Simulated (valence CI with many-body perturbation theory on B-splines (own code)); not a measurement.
## At⁷¹⁺: calculated level list

Computed by configuration interaction combined with many-body perturbation theory (CI+MBPT): four valence electrons over a frozen Dirac-Fock core [Ne], a basis of 11 s, 11 p, 10 d, 8 f, 5 g, 2 h functions for each j, with the one-electron correlation potential Σ1 (screened to all orders), the two-electron term Σ2, the three-electron term Σ3, Breit, model QED; selected single and double excitations, second order for the rest, scaled by the run's own slope (own B-spline code, finite nucleus).

No measured spectrum was set against this ion. As an estimate, large intervals hold to a few tenths of a per cent, small ones and those within an open d or f shell to about a per cent. Among the levels kept, up to 580 cm⁻¹ of a level comes from second order outside the variational space, and about a tenth of that is noise between levels of different J, which matters for small intervals.

Levels 46 to 90 of 164, with energies above the lowest level, (3s^2 3p1/2^2) J=0. "Leading %" is the weight of the configuration and term that name the level; weights of strongly mixed levels are sums over their largest components and can fall short, so below about 35 % the name and the second component can differ from the true leading terms, or belong to a minority configuration. In the jj column 3d3/2^4 stands for four electrons in 3d with j = 3/2.

```tsv
No.	Configuration	Term	J	E (eV)	Leading %	Second component	Leading jj
46	3s²3d²	³F	2	1983.0	44	16 % 3s²3d² ¹D	3s^2 3d3/2^2 (63 %)
47	3s3p²3d	⁵D	4	1987.5	46	35 % 3s3p²3d ⁵F	3s 3p1/2 3p3/2 3d5/2 (99 %)
48	3s3p²3d	³P	2	2012.8	34	16 % 3s3p²3d ⁵D	3s 3p1/2 3p3/2 3d5/2 (96 %)
49	3s²3d²	³P	0	2013.2	45	25 % 3s3p²3d ³P	3s^2 3d3/2^2 (68 %)
50	3s3p²3d	³G	5	2015.0	62	38 % 3s3p²3d ⁵F	3s 3p1/2 3p3/2 3d5/2 (100 %)
51	3s3p²3d	³F	3	2023.7	40	29 % 3s3p²3d ⁵P	3s 3p1/2 3p3/2 3d5/2 (98 %)
52	3s3p²3d	³D	3	2036.5	62	11 % 3s3p²3d ⁵D	3s 3p1/2 3p3/2 3d5/2 (97 %)
53	3s3p²3d	³P	1	2038.0	35	28 % 3s3p²3d ³D	3s 3p1/2 3p3/2 3d5/2 (97 %)
54	3s3p²3d	³F	4	2041.0	42	33 % 3s3p²3d ¹G	3s 3p1/2 3p3/2 3d5/2 (95 %)
55	3s3p²3d	¹D	2	2045.4	34	14 % 3s3p²3d ³P	3s 3p1/2 3p3/2 3d5/2 (93 %)
56	3s3p²3d	³D	3	2054.0	35	21 % 3s3p²3d ³F	3s 3p1/2 3p3/2 3d5/2 (89 %)
57	3s3p²3d	³F	4	2057.4	48	27 % 3s3p²3d ³G	3s 3p1/2 3p3/2 3d5/2 (88 %)
58	3s3p²3d	³D	1	2060.4	36	22 % 3s3p²3d ¹P	3s 3p1/2 3p3/2 3d5/2 (90 %)
59	3s3p²3d	³S	1	2075.1	26	26 % 3s3p²3d ³P	3s 3p1/2 3p3/2 3d5/2 (91 %)
60	3s3p²3d	¹F	3	2076.3	36	30 % 3s3p²3d ³F	3s 3p1/2 3p3/2 3d5/2 (85 %)
61	3s3p²3d	³D	2	2076.7	18	15 % 3s3p²3d ¹D	3s 3p1/2 3p3/2 3d5/2 (78 %)
62	3s3p²3d	³P	0	2078.4	49	41 % 3s3p²3d ¹S	3s 3p1/2 3p3/2 3d5/2 (90 %)
63	3s3p²3d	³D	2	2087.5	33	27 % 3s3p²3d ³P	3s 3p1/2 3p3/2 3d5/2 (97 %)
64	3s3p3d²	⁵G°	2	2091.5	16	14 % 3p³3d ³D°	3p1/2^2 3p3/2 3d3/2 (55 %)
65	3p³3d	³P°	0	2109.1	50	18 % 3p³3d ⁵D°	3p1/2^2 3p3/2 3d3/2 (78 %)
66	3p³3d	³F°	3	2116.0	21	17 % 3p³3d ³G°	3p1/2^2 3p3/2 3d3/2 (75 %)
67	3p³3d	³D°	1	2116.9	32	24 % 3p³3d ³P°	3p1/2^2 3p3/2 3d3/2 (88 %)
68	3s3p3d²	⁵G°	2	2118.8	39	20 % 3s3p3d² ³F°	3s 3p1/2 3d3/2^2 (67 %)
69	3s²3d²	³F	3	2123.6	73	9 % 3s3p²3d ³F	3s^2 3d3/2 3d5/2 (73 %)
70	3s²3d²	¹G	4	2135.0	63	22 % 3s²3d² ³F	3s^2 3d3/2 3d5/2 (85 %)
71	3s²3d²	³P	2	2135.8	38	21 % 3s²3d² ¹D	3s^2 3d3/2 3d5/2 (76 %)
72	3s3p3d²	⁵G°	3	2137.3	20	13 % 3s3p3d² ³G°	3s 3p1/2 3d3/2^2 (76 %)
73	3s²3d²	³P	1	2141.1	80	7 % 3s3p²3d ³P	3s^2 3d3/2 3d5/2 (80 %)
74	3s3p3d²	⁵D°	0	2172.1	41	37 % 3s3p3d² ³P°	3s 3p1/2 3d3/2^2 (78 %)
75	3s3p3d²	³D°	1	2174.3	39	32 % 3s3p3d² ⁵F°	3s 3p1/2 3d3/2^2 (96 %)
76	3s3p3d²	³P°	1	2182.5	29	19 % 3s3p3d² ⁵D°	3s 3p1/2 3d3/2^2 (91 %)
77	3s3p3d²	³D°	2	2184.9	27	17 % 3s3p3d² ⁵F°	3s 3p1/2 3d3/2^2 (87 %)
78	3p³3d	³F°	4	2264.0	40	19 % 3p³3d ⁵D°	3p1/2^2 3p3/2 3d5/2 (82 %)
79	3s²3d²	³F	4	2269.0	72	25 % 3s²3d² ¹G	3s^2 3d5/2^2 (96 %)
80	3p³3d	³D°	2	2270.6	18	13 % 3p³3d ³P°	3p1/2^2 3p3/2 3d5/2 (57 %)
81	3s3p3d²	⁵G°	3	2270.9	26	18 % 3s3p3d² ⁵F°	3s 3p1/2 3d3/2 3d5/2 (86 %)
82	3s²3d²	¹D	2	2281.0	46	45 % 3s²3d² ³P	3s^2 3d5/2^2 (97 %)
83	3s3p3d²	⁵D°	1	2283.7	34	32 % 3s3p3d² ⁵P°	3s 3p1/2 3d3/2 3d5/2 (93 %)
84	3s3p3d²	⁵G°	4	2285.2	38	19 % 3s3p3d² ³G°	3s 3p1/2 3d3/2 3d5/2 (95 %)
85	3s3p3d²	⁵D°	2	2287.0	19	8 % 3s3p3d² ⁵F°	3s 3p1/2 3d3/2 3d5/2 (67 %)
86	3p³3d	³D°	3	2295.6	21	11 % 3p³3d ¹F°	3p1/2^2 3p3/2 3d5/2 (65 %)
87	3s3p3d²	³G°	3	2307.3	42	16 % 3s3p3d² ³F°	3s 3p1/2 3d3/2 3d5/2 (97 %)
88	3s3p3d²	³G°	5	2308.7	34	30 % 3s3p3d² ³H°	3s 3p1/2 3d3/2 3d5/2 (99 %)
89	3p³3d	³P°	1	2309.7	21	20 % 3p³3d ¹P°	3p1/2^2 3p3/2 3d5/2 (75 %)
90	3s3p3d²	³H°	4	2311.8	48	19 % 3s3p3d² ¹G°	3s 3p1/2 3d3/2 3d5/2 (96 %)
```

The calculation behind this needed 2.3 min on one thread of Intel Xeon Platinum 8259CL (Skylake/Cascade Lake). The host was shared with other jobs.
